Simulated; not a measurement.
# Relative stability

The two ends of one reaction step of CH$_{10}$F$_{2}$O$_{2}$Si$_{2}$, closed shell (PBE0-D4/def2-TZVP).

A:

```json
{"atom": "Si1", "x (Å)": "-1.8678", "y (Å)": "0.8055", "z (Å)": "0.9769"}
{"atom": "Si2", "x (Å)": "2.6855", "y (Å)": "-0.8338", "z (Å)": "-1.2255"}
{"atom": "F3", "x (Å)": "-2.7875", "y (Å)": "1.5770", "z (Å)": "2.0182"}
{"atom": "F4", "x (Å)": "-2.7643", "y (Å)": "0.6421", "z (Å)": "-0.3261"}
{"atom": "C5", "x (Å)": "-0.3257", "y (Å)": "1.7066", "z (Å)": "0.6011"}
{"atom": "H6", "x (Å)": "-0.6586", "y (Å)": "-1.5904", "z (Å)": "-0.0298"}
{"atom": "O7", "x (Å)": "-1.5555", "y (Å)": "-0.6786", "z (Å)": "1.5864"}
{"atom": "H8", "x (Å)": "1.9324", "y (Å)": "0.2478", "z (Å)": "-1.9080"}
{"atom": "O9", "x (Å)": "-0.2895", "y (Å)": "-1.4918", "z (Å)": "-0.9155"}
{"atom": "H10", "x (Å)": "2.4517", "y (Å)": "-2.1385", "z (Å)": "-1.8863"}
{"atom": "H11", "x (Å)": "2.3181", "y (Å)": "-0.8894", "z (Å)": "0.2110"}
{"atom": "H12", "x (Å)": "4.1368", "y (Å)": "-0.5091", "z (Å)": "-1.3172"}
{"atom": "H13", "x (Å)": "0.2671", "y (Å)": "1.8526", "z (Å)": "1.5059"}
{"atom": "H14", "x (Å)": "-0.5482", "y (Å)": "2.6839", "z (Å)": "0.1682"}
{"atom": "H15", "x (Å)": "0.2656", "y (Å)": "1.1320", "z (Å)": "-0.1149"}
{"atom": "H16", "x (Å)": "-2.2115", "y (Å)": "-1.0853", "z (Å)": "2.1556"}
{"atom": "H17", "x (Å)": "-1.0487", "y (Å)": "-1.4307", "z (Å)": "-1.4999"}
```

B:

```xyz
17
angstrom
Si -0.2050 1.2527 -0.4722
Si 1.7863 0.1021 -0.9221
F -1.4620 0.3124 -0.8626
F -0.3169 2.4585 -1.5232
C -0.4819 1.9466 1.2128
H -0.4279 -1.8563 0.7008
O 0.1452 -1.2233 1.1729
H -1.3701 -2.9903 -1.2409
O -1.6642 -2.5030 -0.4680
H 1.5060 -1.2526 -1.4662
H 2.6329 -0.0029 0.2942
H 2.5666 0.8481 -1.9510
H -0.5065 1.1390 1.9450
H -1.4281 2.4933 1.2420
H 0.3213 2.6395 1.4756
H 0.7928 -1.7436 1.6516
H -1.8888 -1.6203 -0.7886
```

Computed with an electronic-structure code (basis: def2-TZVPP); correlated methods freeze the cores. B3LYP uses VWN-RPA correlation.

**Question.** Which structure is lower at CCSD(T), and by how much? (To be estimated.)

**Answer.** By the calculation: A, by 109.6 kJ/mol (electronic energy, against the other). By their contacts, A is a complex of CH₄F₂OSi ([CH3][Si]([OH])([F])[F]) + SiH₄ + H₂O and B is a complex of CH₆F₂Si₂ ([CH3][Si]([F])([F])[SiH3]) + H₂O + H₂O.

All methods give the same order:

| method | E(B) − E(A) (kJ/mol) |
| --- | --- |
| SPW92 | 75.6 |
| PBE-D4 | 79.5 |
| BLYP-D4 | 94.6 |
| r2SCAN-D4 | 102.1 |
| B97M-V | 107.0 |
| PBE0-D4 | 89.8 |
| B3LYP-D4 | 101.6 |
| r2SCAN0-D4 | 106.3 |
| BHLYP-D4 | 111.6 |
| CAM-B3LYP-D4 | 107.5 |
| wB97X-V | 102.7 |
| wB97M-V | 107.8 |
| B2PLYP | 111.1 |
| PBE-QIDH | 104.8 |
| RPA on PBE | 111.1 |
| HF | 140.7 |
| MP2 | 114.1 |
| CCSD | 114.2 |
| CCSD(T) | 109.6 |

T1 diagnostic: at most 0.012.

Labels in which every atom is bracketed show which atoms are joined, not bond orders.

For scale, one of the runs: CCSD(T)/def2-TZVPP, 379 basis functions, launched by `dft run in.yaml --threads 4 --pin off --events-out ev --progress --plain --max-ram 46080MiB --backend cuda --devices 0, --max-vram 37GiB`. Hardware: 4 CPU threads of an AMD EPYC 7R13 and a share of one NVIDIA H100, shared host. Wall time 17 s; peak host memory 0.91 GiB.
